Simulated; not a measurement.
Reactions of CH$_{6}$AlNOSi (`[AlH2][O]C=N[SiH3]`).

Calculated with an electronic-structure code (gas phase, PBE0-D4/def2-TZVP geometries, no zero-point term in ΔE). CCSD(T)/CBS adds triple-zeta CCSD(T) − MP2 to the extrapolated MP2 energy (def2 sets, frozen cores). This one scheme is used for every species. Double bonds are as drawn, so ΔE can hold a change between cis and trans. Functionals use def2-TZVPP. B3LYP here is the variant with VWN-RPA as its local correlation; programs differ in this. Each species was taken in one conformer, which may not be the lowest.

| reaction | B3LYP-D4 (kJ/mol) | ωB97X-V (kJ/mol) | HF/CBS(def2) (kJ/mol) | CCSD(T)/CBS(def2) (kJ/mol) |
| --- | --- | --- | --- | --- |
| `[AlH2][O]/C=N\[SiH3]` + `CB(O)S` → `CB(S)O[SiH3]` + `N=C[O][AlH2]` | -40 | -38 | -49 | -41 |
| `[AlH2][O]/C=N\[SiH3]` + `C[O][Al]([OH])[F]` → `C[O][Al]([F])[O][SiH3]` + `N=C[O][AlH2]` | -61 | -62 | -80 | -63 |
| `[AlH2][O]/C=N\[SiH3]` + `NC(N)=O` → `NC(=O)N[SiH3]` + `N=C[O][AlH2]` | -4 | -7 | -6 | -10 |
| `[AlH2][O]/C=N\[SiH3]` + H₂O → `O/C=N/[SiH3]` + `[OH][AlH2]` | -21 | -25 | -24 | -20 |
| `[AlH2][O]/C=N\[SiH3]` + `BN` → `B[NH][AlH2]` + `O/C=N/[SiH3]` | 42 | 37 | 39 | 37 |
| `[AlH2][O]/C=N\[SiH3]` + `OCCO` → `OCCO[SiH3]` + `N=C[O][AlH2]` | -42 | -43 | -53 | -44 |
| `[AlH2][O]/C=N\[SiH3]` + `N=CS` → `[AlH2]/[N]=C\S` + `O/C=N/[SiH3]` | 22 | 27 | 31 | 28 |
| `[AlH2][O]/C=N\[SiH3]` + `OP[SiH3]` → `O[P]([AlH2])[SiH3]` + `O/C=N/[SiH3]` | 77 | 75 | 96 | 75 |
| `[AlH2][O]/C=N\[SiH3]` + `O[SiH](O)O` → `O[SiH](O)[O][AlH2]` + `O/C=N/[SiH3]` | -43 | -45 | -51 | -44 |
| `[AlH2][O]/C=N\[SiH3]` + `N=C[SiH3]` → `[AlH2]/[N]=C\[SiH3]` + `O/C=N/[SiH3]` | 31 | 35 | 43 | 38 |

Largest T1 diagnostic: 0.015, for `[AlH2]/[N]=C\S`.

Wall-clock times of runs on species here (3 to 13 atoms): PBE0-D4/def2-TZVPP single point (23 runs), 0.2 to 6 s each on 2 to 4 threads, plus one NVIDIA H100 GPU for one of the runs; PBE0-D4/def2-TZVP vibrational analysis (16 runs), 0.8 s to 4 min each on 2 to 4 threads. They ran on various AMD EPYC, Arm Neoverse and Intel Xeon processors (where recorded). Some hosts and some GPUs were shared with other jobs. The program was a development build.
